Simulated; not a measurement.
Input: A basis named .json is the Basis Set Exchange file of that set.

Input:
```yaml
crystal:
  periodic: [false, false, false]
  atoms:
    - {symbol: Be, position_ang: [-0.00000000, -0.00000000, -0.95051621]}
    - {symbol: F, position_ang: [0.00000000, 0.00000000, 0.42245165]}
basis:
  gaussian:
    orbitals: def2-QZVPPD.json
    fitting: {mean_field: def2-universal-jkfit, correlation: def2-QZVPPD-RIFIT.json}
total_charge: -1
magnetization: {spin_polarized: false}
correlation: {method: mp2, electrons: outside_noble_gas}
```

Question: What final total energy does it print?

Answer: -114.49935 Eh (RI-MP2/def2-QZVPPD). The basis has 102 functions.
